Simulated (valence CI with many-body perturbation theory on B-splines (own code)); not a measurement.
# Ac⁵⁶⁺: fill in the table

Calculated by valence CI with perturbative core correlation (CI+MBPT): five valence electrons over a frozen Dirac-Fock core [Ar] 3d10, radial functions for each j: 9 s, 9 p, 8 d, 6 f, 3 g, 1 h, with the one-electron correlation potential Σ1, the two-electron term Σ2, the three-electron term Σ3, Breit, model QED; selected CI, second order for the rest (own B-spline code, finite nucleus).

No measured spectrum was set against this ion. As an estimate, large intervals hold to a few tenths of a per cent, small ones and those within an open d or f shell to about a per cent. Among the levels kept, up to 350 cm⁻¹ of a level comes from second order outside the variational space, and about a tenth of that is noise between levels of different J, which matters for small intervals.

| Level | E (Ry) |
| --- | --- |
| (4s^2 4p1/2^2 4p3/2) J=3/2 | 0.000 |
| (4s^2 4p1/2^2 4d3/2) J=3/2 | 15.347 |
| (4s^2 4p1/2 4p3/2^2) J=3/2 | 18.371 |
| (4s^2 4p1/2 4p3/2^2) J=5/2 | 18.883 |
| (4s^2 4p1/2 4p3/2^2) J=1/2 | ? |
| (4s^2 4p1/2^2 4d5/2) J=5/2 | 19.962 |
| (4s 4p1/2^2 4p3/2^2) J=5/2 | ? |
| (4s 4p1/2^2 4p3/2^2) J=1/2 | ? |
| (4s 4p1/2^2 4p3/2^2) J=3/2 | 30.268 |
| (4s^2 4p1/2 4p3/2 4d3/2) J=5/2 [a] | ? |
| (4s^2 4p1/2 4p3/2 4d3/2) J=3/2 [a] | 33.694 |
| (4s^2 4p1/2 4p3/2 4d3/2) J=1/2 [a] | 33.700 |
| (4s^2 4p1/2 4p3/2 4d3/2) J=7/2 | 34.154 |
| (4s^2 4p1/2 4p3/2 4d3/2) J=5/2 [b] | 35.565 |
| (4s^2 4p1/2 4p3/2 4d3/2) J=3/2 [b] | 35.755 |
| (4s^2 4p1/2 4p3/2 4d3/2) J=1/2 [b] | 35.837 |
| (4s^2 4p1/2^2 4f5/2) J=5/2 | ? |
| (4s^2 4p1/2 4p3/2 4d5/2) J=7/2 [a] | 37.535 |
| (4s^2 4p3/2^3) J=3/2 | ? |
| (4s^2 4p1/2 4p3/2 4d5/2) J=9/2 | 38.122 |

Levels are named by their leading jj configuration (3d3/2^4 stands for four electrons in 3d with j = 3/2), which in mixed levels can hold well under half, so a name can repeat and another be missing. Letters in brackets count levels of one name in rising energy.

Problem. The levels stand in rising order. What does the calculation give for the missing energies?

Solution. (4s^2 4p1/2 4p3/2^2) J=1/2 19.545; (4s 4p1/2^2 4p3/2^2) J=5/2 28.660; (4s 4p1/2^2 4p3/2^2) J=1/2 30.123; (4s^2 4p1/2 4p3/2 4d3/2) J=5/2 [a] 33.618; (4s^2 4p1/2^2 4f5/2) J=5/2 36.849; (4s^2 4p3/2^3) J=3/2 38.010.

The run behind this took 3.7 min of wall time on one thread of Arm Neoverse V1. The host was shared with other jobs.
